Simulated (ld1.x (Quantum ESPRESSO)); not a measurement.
**Scattering properties, TM potential for N**

* Element: nitrogen (N)
* Generator: ld1.x (Quantum ESPRESSO) 7.5
* Type: norm-conserving Troullier–Martins (Kleinman–Bylander form)
* Functional: PBE
* Relativity: scalar-relativistic
* Frozen core: [He]
* Valence charge: 5
* Reference configuration: 2s2 2p3
* Partial waves: 2s (bound): rc 0.70 bohr; 2p (bound): rc 2.10 bohr; 3d channel at 0.05 Ry: rc 1.75 bohr
* Local potential: the d channel
* Core correction: none

The phase is arctan(r·u′/u) with u = r·R(r), unwrapped; energies in Ry, scanned from -3 to 5 Ry. A pole is an energy at which the radial function vanishes at the test radius. The pseudo phase is shifted by a multiple of π to meet the all-electron one at the reference energy, and phase errors are pseudo minus all-electron; the curves can meet again beyond the range given. Levels narrower than the energy grid can be missing from the lists of poles.

```csv
channel,radius (bohr),reference energy (Ry),"poles, all-electron","poles, pseudo",unbroken range about the reference energy with phases within 0.05 rad,phase error 1 Ry above the reference energy (rad)
s,2.31,-1.37,-1.00,-1.00,below 1.9,-0.001
p,2.31,-0.52,-0.08,-0.08,below 1.5,+0.008
d,2.31,0.05,4.06,4.08,the whole range,+0.000
```

Phases in the s channel:

```
E (Ry)  all-electron  pseudo
 -3.00         1.260   1.260
 -2.52         1.193   1.193
 -2.04         1.021   1.021
 -1.56        -0.264  -0.265
 -1.08        -1.522  -1.522
 -0.60        -1.707  -1.708
 -0.12        -1.803  -1.804
  0.36        -1.893  -1.895
  0.84        -2.010  -2.015
  1.32        -2.208  -2.221
  1.80        -2.629  -2.671
  2.28        -3.432  -3.505
  2.76        -4.056  -4.101
  3.24        -4.335  -4.362
  3.72        -4.475  -4.494
  4.20        -4.558  -4.574
  4.68        -4.614  -4.629
```

Run time: the calculation behind this took 0.99 s on one thread (processor not recorded).
